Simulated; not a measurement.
`S[SiH2][TeH]` + `[CH3][In]([NH2])[NH2]` → `[CH3][In]([NH2])[SiH2][TeH]` + `NS`  (formal exchange of groups at the Si–S bond)

Isolated molecules relaxed with PBE0-D4/def2-TZVP; ΔE leaves out vibrations. CCSD(T)/CBS adds triple-zeta CCSD(T) − MP2 to the extrapolated MP2 energy (def2 sets, frozen cores). This one scheme is used for every species. Functionals use def2-TZVPP. def2 core potentials past Kr. For In, Te outer-core shells are correlated without core-valence functions, which leaves a few kJ/mol of doubt a bond. One conformer a species, not always the lowest.

Q: Is it downhill or uphill in electronic energy at CCSD(T)/CBS, and by how much? (An estimate is asked.)

A: The calculation gave: Uphill: ΔE = +31.3 kcal/mol.

Q: What do these levels give: r2SCAN-D4, B97M-V, PBE, PBE0, r2SCANh, LC-ωPBE, CCSD(T)/def2-SVP, SCS-MP2/def2-TZVPP, MP2/def2-QZVPP, SCS-MP2/def2-QZVPP, MP2/CBS(def2), CCSD/CBS(def2)? (Best estimate.)

A: the program gave: r2SCAN-D4 29.6, B97M-V 29.7, PBE 26.7, PBE0 27.7, r2SCANh 29.7, LC-ωPBE 29.9, CCSD(T)/def2-SVP 28.2, SCS-MP2/def2-TZVPP 32.3, MP2/def2-QZVPP 33.6, SCS-MP2/def2-QZVPP 32.9, MP2/CBS(def2) 33.9, CCSD/CBS(def2) 31.5 kcal/mol.

Q: What do rigid-rotor, harmonic-oscillator terms from PBE0-D4/def2-TZVP frequencies (298.15 K, 1 bar) make of the CCSD(T)/CBS value? (Best estimate.)

A: Computed: ΔZPE = +0.8 kcal/mol, ΔH = +32.2 kcal/mol, ΔS = -1 J/(mol·K), ΔG = +32.3 kcal/mol. Modes under 50 cm⁻¹ make the entropy rough.

Largest T1 diagnostic among the species: 0.013.

From BLYP to BHLYP (50 % exact exchange), in def2-TZVPP and without D4, ΔE moves by +1.9 kcal/mol. Leaving LDA and LC-ωPBE aside and taking each functional with its dispersion term where it has one, the values, not all of them listed here, spread over 4.2 kcal/mol, from PBE-D4 to B2PLYP. LDA lies −0.8 kcal/mol from PBE without D4. At CCSD(T), def2-SVP lies −3.1 kcal/mol from the extrapolated value and def2-TZVPP −0.9 kcal/mol.

Wall times of runs on species here (5 to 13 atoms): PBE-D4/def2-TZVPP single point (4 runs), 0.7 to 6.5 s each on 2 to 4 threads, plus one NVIDIA H100 GPU for one of the runs; PBE0-D4/def2-TZVP vibrational analysis (4 runs), 9 s to 3.9 min each on 2 to 4 threads, plus one NVIDIA H100 GPU for one of the runs. They ran on AMD EPYC 7R13 or Arm Neoverse V1 (where recorded). Some hosts and some GPUs were shared, and the program was a development build.
